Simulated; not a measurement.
Q: Fm19+, 81 electrons, occupied as [Hg] 5f1. All-electron calculation, Dirac Kohn-Sham, relativistic LDA (MacDonald-Vosko exchange, VWN5 correlation), spin-unpolarised, spherical densities, finite nucleus; open shells fill j = l - 1/2 first; Fermi nuclear charge, rms radius 5.89 fm (estimated from 0.836 A^(1/3) + 0.57 fm). Program: a radial shooting solver on a logarithmic mesh with Libxc functionals.

Spin-orbit splittings of the eigenvalues, e(l+1/2) - e(l-1/2), with zeta = 2 splitting/(2l+1) and mean radii in bohr:

shell  occ.  splitting (eV)  zeta (eV)  <r> j=l-1/2  <r> j=l+1/2
2p        6            5745       3830      0.03975      0.05106
3p        6            1355      903.2       0.1214       0.1415
3d       10           262.2      104.9       0.1213       0.1272
4p        6           370.1      246.7       0.2765       0.3149
4d       10               ?          ?       0.3080       0.3189
4f       14           18.63      5.323       0.3004       0.3056
5p        6           102.3      68.19       0.5733       0.6441
5d       10           16.65      6.659       0.6838       0.7041
5f        1           3.727      1.065       0.7915       0.8010
6p        0           33.82      22.55        1.077        1.179

Estimate the 4d splitting.

A: 66.33 eV (zeta = 26.53 eV).

Time and hardware: the calculation behind this took 0.17 s on one thread (processor not recorded).
